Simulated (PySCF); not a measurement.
**Correlation energy of Po²⁺ (polonium, charge +2)**

[Xe] 4f14 5d10 6s2 6p2, high-spin 3P determinant. All numbers are calculated (PySCF 2.14, a scalar-relativistic core potential, in aug-cc-pVDZ-PP with ECP60MDF (5s4p3d, 32 functions)). Frozen: 5s2 5p6 5d10; 4 electrons correlated.

| level | correlation energy (mhartree) |
| --- | --- |
| CCSD | -38.61 |
| (T) | -0.28 |
| CCSD(T) | -38.89 |
| CCSDT | -38.98 |
| FCI | -38.99 |

Diagnostics: T1 = 0.0050, D1 = 0.0118, largest double amplitude 0.072, weight of the Hartree-Fock determinant in FCI 0.9711 (40733 determinants).

**Question.** Is a single reference adequate?

**Answer.** Mostly. T1 lies below 0.03, but a double amplitude of this size points to a near-degeneracy that CCSD handles and MP2 describes poorly.

Spin-orbit coupling is strong in this species, so the high-spin LS determinant is a model state.
